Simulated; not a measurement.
Values are calculated unless marked as measured or tabulated.
Valence configurations of neutral polonium. Level of theory: scalar-relativistic Kohn-Sham, PBE, spin-polarised, spherical densities, point nucleus; open shells are filled with parallel spins first (spin-orbit coupling, left out, can overturn this in heavy ions) (a radial shooting solver on a logarithmic mesh with Libxc functionals). Energies are relative to [Hg] 6p4; eigenvalues in eV for spin up.

valence                     E (eV)  moment (Bohr magnetons)    e(4f)    e(5d)   e(6p)    e(6s)
[Hg] 6p4                     0.000                        2  -173.05  -33.237  -6.107  -17.327
[Xe] 4f14 5d10 6s1 6p5      11.449                        2  -174.84  -34.946  -6.758  -18.455
[Xe] 4f14 5d9.5 6s2 6p4.5   14.413                        2  -176.30  -35.701  -6.522  -18.274
[Xe] 4f14 5d10 6p6          23.823                        0  -176.53  -36.302  -6.868        -
[Xe] 4f14 5d9 6s2 6p5       29.544                        2  -179.54  -38.139  -6.920  -19.188
[Xe] 4f14 5d8 6s2 6p6       61.934                        2  -186.03  -42.959  -7.677  -20.939
[Xe] 4f13.5 5d10 6s2 6p4.5  86.365                        2  -183.75  -36.500  -6.525  -18.323
[Xe] 4f13.5 5d10 6s1 6p5.5  98.329                        2  -185.50  -38.162  -7.152  -19.408
[Xe] 4f13 5d10 6s2 6p5      177.41                        2  -194.60  -39.797  -6.926  -19.293
[Xe] 4f12 5d10 6s2 6p6      373.83                        2  -216.72  -46.502  -7.694  -21.172

NIST lists [Hg] 6p4 as the ground configuration; this level of theory agrees among the configurations tried. The energies are those of spherical high-spin densities, not of single terms.

Time and hardware: 10 timed runs behind this took 0.33 to 0.58 s of wall time each (median 0.46 s), on one thread (processor not recorded).
